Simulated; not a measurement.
Program: an electronic-structure code. Geometries: PBE0-D4/def2-TZVP. ΔE: electronic, gas phase. CCSD(T)/CBS adds triple-zeta CCSD(T) − MP2 to the extrapolated MP2 energy (def2 sets, frozen cores). Functionals use def2-TZVPP. B3LYP here is the variant with VWN-RPA as its local correlation; programs differ in this. Scalar relativity is left out up to krypton. Each species was taken in one conformer, which may not be the lowest.

`Cl[SiH2][ZnH]` + `COC[SiH2]F` → `F[SiH2]C[SiH2]Cl` + `C[O][ZnH]`  (redistribution)

CCSD(T)/CBS gives -34.5 kcal/mol.

Another level gave -28.8 kcal/mol. Which?
A. B3LYP-D4/def2-TZVPP
B. HF/def2-TZVPP
C. PBE/def2-TZVPP
D. r2SCAN/def2-TZVPP

C. PBE -28.8, r2SCAN -33.2, B3LYP-D4 -31.1, HF/def2-TZVPP -32.1 kcal/mol.

Largest T1 diagnostic among the species: 0.017.

From PBE to PBE0 (25 % exact exchange), in def2-TZVPP and without D4, ΔE moves by −1.0 kcal/mol. In def2-TZVPP, CCSD(T) changes the Hartree–Fock value by −1.9 kcal/mol (the triples alone add −0.1 kcal/mol) and MP2 by −5.6 kcal/mol.

Wall times of runs on species here: CCSD(T)/def2-TZVPP single point (2 runs), 91 s to 2.6 min each. They ran on 4 threads of Arm Neoverse V2 or Intel Xeon Platinum 8559C. Shared hosts; development build.
